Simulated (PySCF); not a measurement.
A PySCF script (with the pyscf-properties extension) for the NMR shieldings of `C([SiH2]SC)C#CC#N`, C5H7NSSi, on a GFN2-xTB geometry:

```python
import basis_set_exchange as bse
import numpy as np
from pyscf import gto, dft
from pyscf.prop import nmr

atoms = """
C    -3.368122    0.136010    0.907464
S    -2.380367   -0.280118   -0.558970
Si   -0.423468    0.116208    0.212924
C     0.751949   -0.283450   -1.238412
C     2.106827   -0.059219   -0.855498
C     3.240411    0.145935   -0.487502
C     4.523723    0.367342   -0.097815
N     5.607725    0.555956    0.237325
H    -3.208825    1.176672    1.170147
H    -4.407688   -0.025889    0.643246
H    -3.088923   -0.512320    1.731570
H    -0.328525    1.522130    0.600572
H    -0.165687   -0.755751    1.356861
H     0.508545    0.344042   -2.098659
H     0.628010   -1.324457   -1.545164
"""
names = dict.fromkeys(["C", "S", "Si", "N", "H"], "pcSseg-1")
basis = {el: gto.basis.parse(bse.get_basis(n, elements=[el], fmt="nwchem")) for el, n in names.items()}
mol = gto.M(atom=atoms, basis=basis, charge=0, verbose=0)
mf = dft.RKS(mol, xc="PBE0")
mf.grids.level = 2
mf.grids.alignment = dft.numint.BLKSIZE   # the property module wants whole blocks of grid points
mf.conv_tol = 1e-9
mf.kernel()

calc = nmr.RKS(mf)   # GIAO
C = mf.mo_coeff
Co = C[:, mf.mo_occ > 0]
resp = mf.gen_response(singlet=True, hermi=2)
def vind(x):   # induced exchange potential for any number of trial vectors
    d = np.einsum("pi,xij,qj->xpq", C, 2 * x.reshape(-1, C.shape[1], Co.shape[1]), Co, optimize=True)
    return np.einsum("xpq,pi,qj->xij", resp(d - d.transpose(0, 2, 1)), C, Co, optimize=True).ravel()
mo1, _ = nmr.rhf.solve_mo1(calc, with_cphf=vind)
sigma = calc.kernel(mo1)
for i, s in enumerate(sigma):   # ppm
    print("%2d %-2s %9.2f" % (i, mol.atom_pure_symbol(i), np.trace(s) / 3))
```

Q: Give the expected output.

A: 
```
 0 C     173.44
 1 S     717.82
 2 Si    370.10
 3 C     184.22
 4 C     100.82
 5 C     124.35
 6 C      75.27
 7 N     -34.10
 8 H      29.67
 9 H      29.50
10 H      29.67
11 H      26.84
12 H      26.84
13 H      29.55
14 H      29.55
```

These numbers come from an equivalent density-fitted implementation of the same equations, which agrees with the script to about 0.01 ppm for H and up to a few tenths of a ppm for heavy atoms, so last digits may differ.

Q: Turn these shieldings into chemical shifts. Chemical shifts δ = σref − σ; TMS for 13C (σref 186.93) and 29Si (σref 349.16) and 1H (σref 31.72); 33S (σref 503.73) vs CS2; 15N (σref 267.73) vs NH3, all at this level.

A: Averaging equivalent atoms: C 6: 111.7; C 4: 86.1; C 5: 62.6; C 0: 13.5; C 3: 2.7; S 1: -214; Si 2: -20.9; N 7: 301.8; H 11/12: 4.88; H 13/14: 2.17; H 8/9/10: 2.10 ppm. Experimental scales use liquid or dissolved standards, which lie at an offset from isolated NH3 (liquid NH3: subtract about 20 ppm). Unscaled 15N shifts of sp2 nitrogen come out 20 to 40 ppm too high even then.

Size and cost of the density-fitted run: 185 basis functions, 39 s wall time on 1 thread of an Arm Neoverse V1, shared host; peak memory 0.89 GiB.
